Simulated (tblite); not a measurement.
Compound: C₅H₁₁O₂Si (doublet state).
Geometry (GFN2-xTB, Å), atoms numbered from 1 in this order:
```xyz
19
C5H11O2Si angstrom
C      0.205    1.992    1.621
C     -0.464    1.650    0.290
C     -0.510    0.169    0.052
C     -1.494   -0.593    0.501
O     -1.863   -1.843    0.352
C     -1.635   -2.489   -0.898
O      0.612   -0.415   -0.508
Si     2.216   -0.232   -0.406
H     -0.354    1.550    2.441
H      1.223    1.609    1.648
H      0.238    3.071    1.757
H      0.088    2.114   -0.530
H     -1.484    2.035    0.288
H     -0.566   -2.510   -1.123
H     -2.025   -3.500   -0.797
H     -2.159   -1.965   -1.701
H      2.695   -0.580    0.934
H      2.641    1.134   -0.725
H      2.627   -1.189   -1.425
```

Calculated harmonic vibrations of the isolated species, GFN2-xTB (tblite), most abundant isotopes, no scaling. The method is semi-empirical: single wavenumbers can be off by several per cent or more. Modes of hydrogen on silicon can be 10 to 20 % off. One conformer, not necessarily the lowest. Open shells enter through the occupations alone, without spin polarisation, and single modes of such species can be off by tens of per cent.

Harmonic wavenumbers (cm⁻¹): 52.0, 73.0, 83.6, 109.5, 121.1, 146.1, 166.9, 205.4, 232.5, 238.7, 371.7, 446.8, 540.7, 591.1, 608.3, 614.2, 687.3, 764.6, 809.7, 813.8, 831.7, 919.3, 950.7, 1026.7, 1053.0, 1077.8, 1094.6, 1124.9, 1150.7, 1217.7, 1247.1, 1319.4, 1380.8, 1402.9, 1447.8, 1459.5, 1463.3, 1493.5, 1499.0, 1668.1, 2220.4, 2248.7, 2311.8, 2960.3, 2979.3, 2982.6, 2994.4, 3027.5, 3030.7, 3036.9, 3047.2.

A = 2038, B = 1225, C = 833.6 MHz; mass 131.053 u (most abundant isotopes); point group C1, symmetry number 1; spin multiplicity 2.

Q: Zero-point energy?

A: Half the sum of the wavenumbers: 31673 cm⁻¹ = 90.56 kcal/mol.

Q: What is S at 500 K and 1 bar for an ideal gas of classical rigid rotors and harmonic oscillators?

A: Translation 43.12, rotation 30.97, vibration 57.28, spin (R ln 2) 1.38: S = 132.7 cal/(mol K).

Q: And Cp and H(500 K) − H(0)?

A: Cp = 58.82 cal/(mol K), of which vibrations give 50.87 (their classical limit is 51 R = 101.3); H(500 K) − H(0) = 18.00 kcal/mol without the zero-point energy, 14.02 from vibrations.

Q: Blend soft modes into free rotors: weight 1/[1 + (100 cm⁻¹/ν̃)⁴] for the oscillator and the rest for a rotor with moment μB/(μ + B), μ = h/(8π²ν), B = 10⁻⁴⁴ kg m². What vibrational entropy results?

A: 52.76 cal/(mol K) in place of 57.28, which changes −T·S at 500 K by +2.26 kcal/mol.

Q: How do the functions run with temperature in this model?

A: 
| T (K) | S (cal/(mol K)) | Cp (cal/(mol K)) | H − H(0) (kcal/mol) | G − H(0) (kcal/mol) | ln q(vib) |
| --- | --- | --- | --- | --- | --- |
| 150 | 84.1 | 27.3 | 2.74 | -9.87 | 3.96 |
| 250 | 100.2 | 36.7 | 5.93 | -19.11 | 7.27 |
| 298.15 | 107.0 | 41.3 | 7.81 | -24.10 | 8.78 |
| 400 | 120.5 | 50.8 | 12.51 | -35.70 | 11.83 |
| 600 | 144.1 | 65.6 | 24.23 | -62.22 | 17.48 |
| 900 | 173.7 | 80.1 | 46.25 | -110.03 | 25.20 |

q(vib) and H(0) count from the zero-point level.

Q: What must be added to the electronic energy to get the Gibbs energy at 500 K and 1 bar?

A: ZPE + [H(500 K) − H(0)] − T·S = 90.56 + 18.00 − 66.37 = 42.19 kcal/mol.

Hindered rotation and anharmonicity are outside this model. Other conformers, if any are populated, would add a mixing term that is left out. The structure is chiral; the term R ln 2 for an equal mix with its mirror image is left out.

Run time: the GFN2-xTB harmonic vibrations run behind this (19 atoms in its input) took 1.1 s (wall time) on one thread of Arm Neoverse N1. The host was shared, so the time is rough.
